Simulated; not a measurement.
Reactions of `[CH3][Al]([OH])[SiH3]`.

Computed with an electronic-structure code on PBE0-D4/def2-TZVP structures; ΔE is electronic, products minus reactants. CCSD(T)/CBS adds triple-zeta CCSD(T) − MP2 to the extrapolated MP2 energy (def2 sets, frozen cores). This one scheme is used for every species. DFT in def2-TZVPP. B3LYP here is the variant with VWN-RPA as its local correlation; programs differ in this. def2 core potentials past Kr. For Br, Cd, Ga, Se, Sn outer-core shells are correlated without core-valence functions, which leaves a few kJ/mol of doubt a bond. Scalar relativity is left out up to krypton. One conformer a species, not always the lowest. Close contacts that the SMILES don't draw, and that count in the energies: Ga···O 2.10 Å in `[CH3][Al]([OH])[Se][GaH2]`.

| reaction | B3LYP-D4 (kJ/mol) | ωB97X-V (kJ/mol) | PBE-D4 (kJ/mol) |
| --- | --- | --- | --- |
| `[CH3][Al]([OH])[SiH3]` + `[OH][Cd][Br]` → `[SiH3][O][Cd][Br]` + `[CH3][AlH][OH]` | -98 | -99 | -68 |
| `[CH3][Al]([OH])[SiH3]` + `[OH][SnH]([F])[F]` → `[F][SnH]([F])[O][SiH3]` + `[CH3][AlH][OH]` | -90 | -90 | -61 |
| `[CH3][Al]([OH])[SiH3]` + `C=C` → `C=[CH][Al]([CH3])[SiH3]` + H₂O | 138 | 137 | 129 |
| `[CH3][Al]([OH])[SiH3]` + `O[SiH3]` → `[CH3][Al]([OH])[SiH2]O` + SiH₄ | 14 | 15 | 13 |
| `[CH3][Al]([OH])[SiH3]` + `N=C(O)F` → `N=C(F)O[SiH3]` + `[CH3][AlH][OH]` | -57 | -55 | -32 |
| `[CH3][Al]([OH])[SiH3]` + `O[SiH](O)S` → `CS[SiH](O)O` + `[OH][AlH][SiH3]` | 56 | 55 | 57 |
| `[CH3][Al]([OH])[SiH3]` + `C=O` → `O=[CH][Al]([OH])[SiH3]` + CH₄ | 9 | 13 | 11 |
| `[CH3][Al]([OH])[SiH3]` + `[GaH2][SeH]` → `[CH3][Al]([OH])[Se][GaH2]` + SiH₄ | -146 | -153 | -135 |
| `[CH3][Al]([OH])[SiH3]` + `[OH][Sn][Cl]` → `C[O][Sn][Cl]` + `[OH][AlH][SiH3]` | 84 | 85 | 90 |
| `[CH3][Al]([OH])[SiH3]` + H₂O → `[CH3][Al]([OH])[OH]` + SiH₄ | -138 | -135 | -114 |

(1) Give the CCSD(T)/CBS values in the same order. (Estimate.)

Largest T1 diagnostic: 0.017, for `C[O][Sn][Cl]`.

## Answers

(1) Computed: -99, -93, 133, 16, -58, 58, 13, -159, 93, -134 kJ/mol.

Wall-clock times of runs on species here (3 to 14 atoms): PBE-D4/def2-TZVPP single point (25 runs), 0.25 to 9 s each on 2 to 4 threads, plus one NVIDIA H100 GPU for one of the runs; PBE0-D4/def2-TZVP vibrational analysis (22 runs), 0.8 s to 3.4 min each on 2 to 4 threads, plus one NVIDIA H100 GPU for one of the runs. They ran on various AMD EPYC, Arm Neoverse and Intel Xeon processors (where recorded). Some hosts and some GPUs were shared, and the program was a development build.
